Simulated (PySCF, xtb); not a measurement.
B(H)2(OH)(NH3) (BH₆NO), SMILES BO.N (of its parts, which are bonded in the computed structure), neutral, multiplicity 1.

Harmonic wavenumbers (cm⁻¹) from xtb 6.7.1 with GFN2-xTB at its own minimum, in rising order: 128, 275, 378, 426, 558, 622, 849, 945, 995, 1060, 1123, 1137, 1232, 1494, 1506, 2403, 2497, 3431, 3467, 3479, 3661.

What does PBE0-D3(BJ)/def2-TZVP (PySCF) give at its own minimum? (An estimate is asked for; the answer gives what the named calculation found.)

180, 261, 351, 571, 627, 804, 880, 1036, 1069, 1136, 1185, 1249, 1293, 1644, 1658, 2409, 2446, 3474, 3592, 3603, 3935. Paired by order, the mean absolute difference is 92 cm⁻¹ and the zero-point energies are 45.3 and 47.7 kcal/mol.
